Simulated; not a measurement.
CHF3Mo⁺, that is Mo(CH)F3 with one electron fewer. Charge 1, multiplicity 2. Geometry PBE-D4/def2-SVP, that of the neutral singlet; atoms count from 1.

Cartesian coordinates in Å:
```
Mo 0.033 0.524 -0.078
C -0.075 -1.178 0.172
H -0.144 -2.264 0.338
F 0.170 1.229 1.636
F -1.547 0.955 -0.956
F 1.562 0.735 -1.113
```

In the def2 sets Mo takes a core potential; there is no spin–orbit coupling.

(1) Estimate the Mulliken populations from the PBE0/def2-TZVP orbitals of the program.

(2) Where does the spin sit?

(3) And the Mayer bond orders between heavy atoms (over 0.3)?

## Answers

(1) 
```csv
atom,charge (e),spin (α − β),d electrons
Mo1,1.60,0.23,3.65
C2,0.07,0.63,–
H3,0.28,-0.01,–
F4,-0.33,0.02,–
F5,-0.30,0.11,–
F6,-0.33,0.02,–
```
Mulliken values depend strongly on the basis.

(2) Summed by element: Mo 0.23, C 0.63, H -0.01, F 0.15, of 1 unpaired in all. Largest on single atoms: C2 0.63, Mo1 0.23, F5 0.11.

(3) Mo1–C2 2.25 (1.72 Å); Mo1–F4 1.11 (1.86 Å); Mo1–F5 1.16 (1.86 Å); Mo1–F6 1.12 (1.86 Å).
